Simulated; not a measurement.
Reactions of CH₇BSi (`CB[SiH3]`).

Program: an electronic-structure code. Geometries: PBE0-D4/def2-TZVP. ΔE: electronic, gas phase. CBS: MP2 limit from def2 TZ/QZ plus the TZ coupled-cluster correction, frozen cores. This one scheme is used for every species, atoms too. DFT in def2-TZVPP. Open shells (•) are unrestricted, without spin–orbit coupling. Spin–orbit coupling would lower the free atoms: a little for B, C, Si. Each species was taken in one conformer, which may not be the lowest.

```csv
reaction,CCSD(T)/CBS(def2) (kJ/mol)
`CB[SiH3]` + `C=N` → `C=NB[SiH3]` + CH₄,-132
`CB[SiH3]` → B• + C• + 7 H• + Si•,?
`CB[SiH3]` + H₂O → `OB[SiH3]` + CH₄,-137
`CB[SiH3]` + `[CH3]`• → `C[B][SiH3]`• + CH₄,-32
`CB[SiH3]` → `C[B][SiH3]`• + H•,?
`CB[SiH3]` + CH₃NH₂ → `CNB[SiH3]` + CH₄,-164
`CB[SiH3]` + `CNC` → `CBN(C)C` + SiH₄,-175
`CB[SiH3]` + H₂S → `CBS` + SiH₄,-119
`CB[SiH3]` + `[SiH3]BCl` → `CBB([SiH3])Cl` + SiH₄,-17
`CB[SiH3]` + `C[SiH2]O` → `C[SiH2]OB[SiH3]` + CH₄,?
```

Q: Fill in the missing values. (Estimate.)

A: the program gave: `CB[SiH3]` → B• + C• + 7 H• + Si•: +3322.3 kJ/mol; `CB[SiH3]` → `C[B][SiH3]`• + H•: +440.3 kJ/mol; `CB[SiH3]` + `C[SiH2]O` → `C[SiH2]OB[SiH3]` + CH₄: -138.2 kJ/mol.

Largest T1 diagnostic: 0.017, for `C=NB[SiH3]`.

Wall times of runs on species here: PBE0-D4/def2-TZVP vibrational analysis (18 runs), 0.8 s to 3.7 min each. They ran on 2 to 4 threads of various AMD EPYC, Arm Neoverse and Intel Xeon processors (where recorded), plus one NVIDIA H100 GPU for one of the runs. Some shared hosts and GPUs; development build.
